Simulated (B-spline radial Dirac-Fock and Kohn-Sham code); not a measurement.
**Ionisation of each subshell: Ds¹⁵⁺**

System: the Ds¹⁵⁺ ion, [Rn] 5f9 (tabulated as the ground configuration, which this calculation does not bear out); nuclear rms radius 6.0522 fm (A = 282).

Input file task.json (cfg lists n, l and occupation; rrms is the nuclear radius in fm):

```json
{"items": [{
  "Z": 110,
  "q": 15,
  "cfg": [[1, 0, 2], [2, 0, 2], [2, 1, 6], [3, 0, 2], [3, 1, 6], [3, 2, 10], [4, 0, 2], [4, 1, 6], [4, 2, 10], [4, 3, 14], [5, 0, 2], [5, 1, 6], [5, 2, 10], [5, 3, 9], [6, 0, 2], [6, 1, 6]],
  "A": 282,
  "rrms": 6.0522,
  "do": ["binding"]
}]}
```

Command: `python xray_run.py task.json out`

Model: Dirac-Fock (average of configuration) total-energy differences with a finite nucleus, the Breit interaction including its frequency dependence, and self-energy and vacuum-polarisation corrections. Program: an atomic code on a B-spline grid. No correlation. Energies are counted from the vacuum level.

All terms are in eV, carry their sign (relaxation lowers the binding energy) and add up to the binding energy; ⟨r⟩ is the mean radius of the orbital in the initial state.

| subshell | −ε (Koopmans) | relaxation | Gaunt | retardation | self-energy | vacuum polarisation | binding energy | ⟨r⟩ (bohr) |
| --- | --- | --- | --- | --- | --- | --- | --- | --- |
| 1s | 183540.7 | -120.57 | -1018.88 | 98.48 | -746.48 | 252.08 | 182005.4 | 0.010 |
| 2s | 37432.9 | -68.49 | -139.53 | 11.91 | -140.96 | 47.85 | 37143.7 | 0.042 |
| 2p1/2 | 36375.6 | -76.39 | -230.03 | 17.00 | -29.14 | 11.15 | 36068.2 | 0.033 |
| 2p3/2 | 26585.9 | -64.81 | -127.09 | 33.81 | -12.55 | -1.27 | 26414.0 | 0.046 |
| 3s | 10308.8 | -37.24 | -30.35 | 2.87 | -32.59 | 11.54 | 10223.0 | 0.110 |
| 3p1/2 | 9807.8 | -39.52 | -48.41 | 2.73 | -7.61 | 3.00 | 9718.0 | 0.102 |
| 3p3/2 | 7433.8 | -33.35 | -26.10 | 7.31 | -3.66 | -0.42 | 7377.6 | 0.125 |
| 3d3/2 | 6664.4 | -37.84 | -20.53 | 2.18 | 1.69 | -0.47 | 6609.4 | 0.107 |
| 3d5/2 | 6251.7 | -36.05 | -14.62 | 2.36 | 0.74 | -0.42 | 6203.7 | 0.113 |
| 4s | 3184.6 | -16.34 | -7.90 | 0.76 | -9.22 | 3.30 | 3155.2 | 0.237 |
| 4p1/2 | 2942.1 | -16.81 | -12.57 | 0.65 | -1.97 | 0.84 | 2912.3 | 0.232 |
| 4p3/2 | 2263.5 | -13.70 | -6.07 | 1.92 | -0.90 | -0.16 | 2244.6 | 0.274 |
| 4d3/2 | 1887.4 | -14.39 | -3.98 | 0.35 | 0.56 | -0.16 | 1869.8 | 0.266 |
| 4d5/2 | 1775.0 | -13.59 | -2.47 | 0.42 | 0.31 | -0.15 | 1759.5 | 0.277 |
| 4f5/2 | 1282.0 | -15.25 | -0.58 | -0.12 | 0.58 | -0.13 | 1266.5 | 0.257 |
| 4f7/2 | 1249.5 | -14.81 | 0.13 | -0.10 | 0.46 | -0.12 | 1235.1 | 0.262 |
| 5s | 1049.5 | -5.48 | -2.12 | 0.19 | -2.66 | 0.96 | 1040.4 | 0.470 |
| 5p1/2 | 939.7 | -5.34 | -3.31 | 0.14 | -0.50 | 0.23 | 931.0 | 0.479 |
| 5p3/2 | 746.3 | -3.91 | -1.45 | 0.52 | -0.20 | -0.06 | 741.2 | 0.556 |
| 5d3/2 | 581.9 | -3.57 | -0.75 | 0.06 | 0.19 | -0.05 | 577.8 | 0.587 |
| 5d5/2 | 552.9 | -3.25 | -0.38 | 0.08 | 0.13 | -0.05 | 549.4 | 0.610 |
| 5f | 356.7 | -2.51 | 0.20 | -0.05 | 0.14 | -0.04 | 354.5 | 0.694 |
| 6s | 404.6 | -0.89 | -0.59 | 0.05 | -0.77 | 0.28 | 402.7 | 0.911 |
| 6p1/2 | 358.3 | -0.86 | -0.88 | 0.03 | -0.14 | 0.06 | 356.5 | 0.950 |
| 6p3/2 | 303.9 | -0.52 | -0.38 | 0.14 | -0.04 | -0.02 | 303.1 | 1.094 |

For the deepest level, K (1s), the Breit terms make up -0.506 % of the binding energy, QED -0.272 % and orbital relaxation -0.066 %.

Spin-orbit splittings: 2p 9654.2 eV, 3p 2340.4 eV, 3d 405.7 eV, 4p 667.6 eV, 4d 110.3 eV, 4f 31.37 eV, 5p 189.8 eV, 5d 28.43 eV.

Going to the tabulated ground configuration of the next ion removes an electron from O6,7 (5f), computed at 354.5 eV. NIST lists 352 ± 3 eV as the ionisation energy of this species (theoretical), -2.47 eV from the computed value, within the stated uncertainty.
